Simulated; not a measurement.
Zn I, configuration [Ar] 3d10 4s2.

All-electron calculation, scalar-relativistic Kohn-Sham, OLYP, spin-polarised, spherical densities, point nucleus. Program: a radial shooting solver on a logarithmic mesh with Libxc functionals.

Energy parts (eV):
part                       energy
total                  -48893.067
kinetic                 49673.137
electron-nucleus      -117827.088
Hartree                 21230.032
exchange-correlation    -1969.148

Orbitals (lengths in bohr, moments of r in powers of bohr; <r^-3> diverges for s and p1/2):
orbital  occ.  eigenvalue (eV)  <r^-3>     <r^2>   <1/r>
1s          2        -9524.246       -  0.003406   30.22
2s          2        -1159.398       -   0.06032   6.589
2p          6        -1005.216   794.7   0.04817   6.463
3s          2        -129.4486       -    0.5356   2.090
3p          6         -83.5928   102.7    0.6003   1.935
3d         10         -10.2209   9.538     1.109   1.518
4s          2          -5.6394       -     8.590  0.4878

The highest occupied level is 4s at -5.639 eV. Summed over all electrons, <r^2> = 33.36 bohr^2, which gives a Langevin (diamagnetic) susceptibility term of -26.4 x 10^-6 cm^3/mol. The density falls to 0.001 e/bohr^3 at r = 4.19 bohr.

The calculation behind this needed 0.25 s of wall time on one thread (processor not recorded).
